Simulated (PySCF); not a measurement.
C₆ coefficients of unlike pairs at PBE0

Calculated with PySCF 2.14 from the dipole response of each species, C₆(A,B) = (3/π) ∫ α_A(iu) α_B(iu) du, in atomic units, from isotropic polarisabilities. For ions this is the dispersion term alone; charge-induced terms of lower order in 1/R come first.

| species | configuration | basis | relativity | α (bohr³) | C₆ (like pair) |
| --- | --- | --- | --- | --- | --- |
| Ba²⁺ | [Xe] (1S) | aug-cc-pwCVTZ-X2C (11s10p8d4f) | spin-free X2C | 10.65 | 77.17 |
| Be | [He] 2s2 (1S) | aug-cc-pCVDZ (5s4p2d) | none | 42.68 | 258.2 |
| B²⁺ | [He] 2s1 (2S) | aug-cc-pV5Z (7s6p5d4f3g2h) | none | 7.200 | 9.684 |
| Rn⁺ | [Xe] 4f14 5d10 6s2 6p5 (2P) | aug-cc-pVQZ-PP with ECP60MDF (7s7p5d3f2g) | core potential | 22.08 | 222.4 |

Problem. Estimate C₆ for B²⁺ with Be.

Solution. The integral gives 49.40. The combination rule 2 C_A C_B / (C_A α_B/α_A + C_B α_A/α_B) gives 49.53 and the geometric mean 50.01.

No spin-orbit coupling is included.

The other pairs:

| pair | C₆ |
| --- | --- |
| Rn⁺, Ba²⁺ | 129.2 |
| Rn⁺, Be | 202.7 |
| Be, Ba²⁺ | 106.8 |
| B²⁺, Ba²⁺ | 23.06 |
| Rn⁺, B²⁺ | 42.52 |
